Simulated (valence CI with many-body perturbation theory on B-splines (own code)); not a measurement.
The numbers below are computed, except where a source is named.
**Ts78+: what the settings do**

Method: valence CI with perturbative core correlation (CI+MBPT): three valence electrons over a frozen Dirac-Fock core [Kr], a basis of 6 s, 6 p, 5 d, 5 f, 1 g functions for each j, with the one-electron correlation potential Σ1 (screened to all orders), the two-electron term Σ2, the three-electron term Σ3, Breit, model QED; selected single and double excitations, second order for the rest (own B-spline code, finite nucleus).

The last digits are not significant, and no measured levels were compared; by estimate large intervals hold to a few tenths of a per cent, small ones and those within an open d or f shell to about a per cent. Only levels of the ground parity were solved; by the run's estimate the other parity begins above the list, which can be wrong where configurations are misplaced. The start configuration was taken from a lighter ion of the sequence.

The reference run has the lowest level (4d3/2^3) J=3/2 and an ionisation energy of 6446.06 eV. Its largest variational space holds 1903 state functions.

Levels are named by their leading jj configuration (3d3/2^4 stands for four electrons in 3d with j = 3/2), which in mixed levels can hold well under half, so a name can repeat and another be missing. Letters in brackets count levels of one name in rising energy.

Changed runs:
A. highest l in the core sums 6 → 4
B. orbitals per symmetry with explicit Σ2 and valence Breit (the others get mean screening factors) 5 → 7; QED terms on → off
C. Breit term on → off
D. start configuration 4d3 → 5d3 (bad on purpose)

Excitation energies of the reference run in cm⁻¹, and shifts in cm⁻¹:

```csv
Level,Reference,A,B,C
(4d3/2^2 4d5/2) J=5/2 [a],1552250,+105,-3007,+22882
(4d3/2^2 4d5/2) J=3/2,1583550,+33,-3002,+21609
(4d3/2^2 4d5/2) J=9/2,1611910,+222,-3009,+29254
(4d3/2^2 4d5/2) J=7/2,1617960,+120,-3012,+27030
(4d3/2^2 4d5/2) J=1/2,1618000,-42,-3004,+22404
(4d3/2^2 4d5/2) J=5/2 [b],1767520,-160,-3022,+21860
Ionisation energy (eV),6446.06,+0.14,-0.30,+8.03
```

Run D: It gave no result: the start configuration must fill the lowest shells above the core. The program said: "5d is not the lowest shell of its kind above the core".

Timing: 4 of the runs behind this took 39 to 48 s of wall time each, on one thread of Arm Neoverse N1. The hosts were shared with other jobs, which can slow a run.
